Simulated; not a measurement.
Coupled-cluster diagnostics for BeMe(CCH) (C₃H₄Be).

Geometry of the singlet (PBE0-D4/def2-TZVP):

```
atom    x (Å)    y (Å)    z (Å)
 Be1   0.0271  -0.0338  -0.0447
  C2   0.7475  -0.9431  -1.2499
  H3   1.0645  -1.9266  -0.8866
  H4   1.6380  -0.4519  -1.6566
  H5   0.0685  -1.1184  -2.0914
  C6  -0.6808   0.8591   1.1386
  C7  -1.2026   1.5175   2.0111
  H8  -1.6623   2.0972   2.7795
```

Correlated methods freeze 3 core orbitals.

Q: Estimate the CCSD(T) correlation energy, the shares of MP2 and (T), T1 and the reference's ⟨S²⟩ for: charge 0, singlet, own geometry in def2-TZVPP; charge 0, singlet, own geometry in def2-TZVPD; charge 1, doublet, vertical in def2-TZVPP; and the rough time on 4 threads of Arm Neoverse V1 on a shared host.

A: 
```tsv
state	basis	correlation (eV)	MP2 share (%)	(T) share (%)	T1	⟨S²⟩ (pure)	wall time
charge 0, singlet, own geometry	def2-TZVPP	-16.356	90.7	4.3	0.011	0.00 (0.00)	15 s
charge 0, singlet, own geometry	def2-TZVPD	-16.183	90.4	4.3	0.011	0.00 (0.00)	17 s
charge 1, doublet, vertical	def2-TZVPP	-14.748	88.2	3.6	0.011	0.76 (0.75)	73 s
```
Customary marks for T1 are 0.02 (closed shells), 0.045 (open shells) and about 0.05 (3d metals). T1 stays under 0.02 throughout.
